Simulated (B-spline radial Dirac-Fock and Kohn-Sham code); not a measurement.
# Magnetic form factor of the 5f shell of Bk³⁺

System: berkelium as Bk³⁺ in the configuration 1s2 2s2 2p6 3s2 3p6 3d10 4s2 4p6 4d10 4f14 5s2 5p6 5d10 5f6 6s2 6p6 7s2 (an excited configuration).

The computed values come from a radial B-spline solver: relativistic Hartree-Fock (Dirac-Fock) wave functions, averaged over the configuration. ⟨j_K⟩ is the integral of the 5f radial density with the spherical Bessel function j_K(4πsr), s = sin θ/λ.

| s (Å⁻¹) | ⟨j0⟩ | ⟨j2⟩ | ⟨j4⟩ | ⟨j6⟩ |
| --- | --- | --- | --- | --- |
| 0 | 1.0000 | 0.0000 | 0.0000 | 0.0000 |
| 0.05 | 0.9754 | 0.0098 | 0.0000 | 0.0000 |
| 0.1 | 0.9053 | 0.0370 | 0.0006 | 0.0000 |
| 0.15 | 0.8000 | 0.0760 | 0.0029 | 0.0001 |
| 0.2 | 0.6736 | 0.1191 | 0.0080 | 0.0004 |
| 0.25 | 0.5402 | 0.1595 | 0.0166 | 0.0012 |
| 0.3 | 0.4119 | 0.1916 | 0.0285 | 0.0029 |
| 0.35 | 0.2971 | 0.2126 | 0.0428 | 0.0058 |
| 0.4 | 0.2006 | 0.2218 | 0.0582 | 0.0100 |
| 0.45 | 0.1238 | 0.2202 | 0.0733 | 0.0155 |
| 0.5 | 0.0659 | 0.2098 | 0.0869 | 0.0219 |
| 0.6 | -0.0017 | 0.1720 | 0.1064 | 0.0366 |
| 0.7 | -0.0242 | 0.1254 | 0.1136 | 0.0507 |
| 0.8 | -0.0219 | 0.0817 | 0.1098 | 0.0618 |
| 0.9 | -0.0094 | 0.0466 | 0.0982 | 0.0686 |
| 1 | 0.0049 | 0.0217 | 0.0824 | 0.0709 |
| 1.1 | 0.0167 | 0.0062 | 0.0653 | 0.0693 |
| 1.2 | 0.0244 | -0.0020 | 0.0489 | 0.0646 |
| 1.4 | 0.0288 | -0.0044 | 0.0227 | 0.0501 |
| 1.6 | 0.0238 | 0.0013 | 0.0070 | 0.0340 |

Radial moments of the shell: ⟨r²⟩ = 1.355, ⟨r⁴⟩ = 3.286, ⟨r⁶⟩ = 13.38 in powers of bohr.
